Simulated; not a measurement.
Start from `C/N=C/O` and change one atom or group (the configuration at the double bond changes too) to get `C/N=C\[SiH3]`.

PBE0-D4/def2-TZVP geometries, multiplicity 1. Each molecule was computed in one conformer, which needn't be the lowest.

```
                                          property  `C/N=C/O`
             HOMO energy (ωB97M-V/def2-TZVPP) / eV      -9.90
    size of the dipole moment (PBE/def2-TZVPP) / D       0.63
                 LUMO energy (PBE/def2-TZVPP) / eV      -0.55
                LUMO energy (PBE0/def2-TZVPP) / eV       0.56
               LUMO energy (B3LYP/def2-TZVPP) / eV       0.27
size of the dipole moment (ωB97M-V/def2-TZVPP) / D       0.77
```

**Question.** Give the same properties after the change, and the shifts. (Estimate.)

**Answer.** The program gave:
```csv
property,`C/N=C\[SiH3]`,shift
HOMO energy (ωB97M-V/def2-TZVPP) / eV,-9.28,0.62
size of the dipole moment (PBE/def2-TZVPP) / D,0.93,0.30
LUMO energy (PBE/def2-TZVPP) / eV,-2.06,-1.51
LUMO energy (PBE0/def2-TZVPP) / eV,-1.03,-1.59
LUMO energy (B3LYP/def2-TZVPP) / eV,-1.25,-1.52
size of the dipole moment (ωB97M-V/def2-TZVPP) / D,1.09,0.32
```

With PBE0 the HOMO rises by 0.64 eV and the LUMO falls by 1.59 eV, so the gap narrows by about 2.23 eV. PBE moves the HOMO by 0.59 eV and ωB97M-V by 0.62 eV. The zero-point energy changes by 24.0 kJ/mol with +6 modes. Dipoles are sizes alone; their direction can turn.

B3LYP here is the variant with VWN-RPA as its local correlation; programs differ in this.

Positive LUMOs are unbound, so they and the gaps depend on the basis.

Wall times of runs on species here (9 to 11 atoms): PBE0-D4/def2-TZVPP single point (2 runs), 1.2 to 3.8 s each; B97M-V/def2-TZVPP single point (2 runs), 3 to 15 s each; wB97M-V/def2-TZVPP single point (2 runs), 4 to 17 s each; PBE0-D4/def2-TZVP relaxation (2 runs), 11 to 24 s each; PBE0-D4/def2-TZVP vibrational analysis (2 runs), 50 s to 3.1 min each. They ran on 2 threads of Arm Neoverse V1 or Intel Xeon 6975P-C. The hosts were shared, and the program was a development build.
